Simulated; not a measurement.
Md IV, configuration [Rn] 5f(up 6.5, down 5.5) (fractional occupations, a model configuration). Calculated with a radial shooting solver on a logarithmic mesh with Libxc functionals: non-relativistic Kohn-Sham, BLYP, spin-polarised, spherical densities, point nucleus; relativity is left out, which matters for an element this heavy.

Local quantities along the radius. ELF = 1/(1 + alpha^2) is the electron localisation function; alpha = (tau - tau_W)/tau_unif compares the Pauli kinetic energy density with that of the uniform gas (summed over spins); s = |grad rho|/(2 (3 pi^2)^(1/3) rho^(4/3)) is the reduced gradient.

r (bohr)	ELF	alpha	s
0.001198	0.999	0.02843	0.3900
0.001394	0.999	0.02999	0.3951
0.00161	0.999	0.03180	0.4008
0.001859	0.999	0.03404	0.4074
0.002165	0.999	0.03700	0.4156
0.0025	0.998	0.04055	0.4247
0.002887	0.998	0.04508	0.4354
0.003361	0.997	0.05133	0.4487
0.003882	0.997	0.05919	0.4636
0.004483	0.995	0.06978	0.4810
0.005219	0.993	0.08529	0.5026
0.006027	0.989	0.1062	0.5264
0.007016	0.981	0.1385	0.5555
0.008103	0.967	0.1844	0.5863
0.009358	0.939	0.2541	0.6190
0.01089	0.880	0.3688	0.6519
0.01258	0.777	0.5354	0.6738
0.01453	0.625	0.7739	0.6739
0.01692	0.460	1.084	0.6319
0.01954	0.359	1.335	0.5426
0.02256	0.338	1.398	0.4236
0.02627	0.400	1.224	0.3154
0.03033	0.517	0.9669	0.2669
0.03531	0.638	0.7534	0.2741
0.04078	0.698	0.6572	0.3163
0.0471	0.689	0.6713	0.3709
0.05483	0.601	0.8150	0.4149
0.06332	0.474	1.054	0.4103
0.07313	0.393	1.242	0.3410
0.08514	0.426	1.161	0.2481
0.09832	0.545	0.9146	0.2205
0.1145	0.650	0.7339	0.2684
0.1322	0.647	0.7379	0.3483
0.1527	0.521	0.9586	0.4037
0.1777	0.365	1.318	0.3480
0.2053	0.380	1.277	0.2144
0.237	0.551	0.9031	0.1754
0.276	0.698	0.6571	0.2632
0.3187	0.704	0.6489	0.4064
0.3681	0.539	0.9254	0.5512
0.4285	0.279	1.608	0.5288
0.4948	0.287	1.577	0.2727
0.5761	0.557	0.8923	0.1883
0.6653	0.695	0.6626	0.2888
0.7684	0.658	0.7210	0.4220
0.8945	0.513	0.9752	0.5330
1.033	0.389	1.253	0.5642
1.193	0.380	1.276	0.5423
1.389	0.480	1.041	0.5687
1.604	0.579	0.8524	0.6958
1.852	0.606	0.8062	0.9333
2.157	0.534	0.9349	1.347
2.491	0.370	1.305	2.000
2.899	0.165	2.252	3.223
3.348	0.046	4.538	5.452
3.867	0.008	11.13	10.14
4.502	0.001	36.70	21.83
5.199	0.000	146.8	50.62

On this mesh the ELF has minima near r = 0.023, 0.073, 0.18, 0.43, 1.2 bohr, which separate the shells, and maxima near 0.041 (0.70), 0.11 (0.65), 0.32 (0.70), 0.67 (0.69), 1.9 (0.61).

The run behind this took 0.36 s of wall time on one thread (processor not recorded).
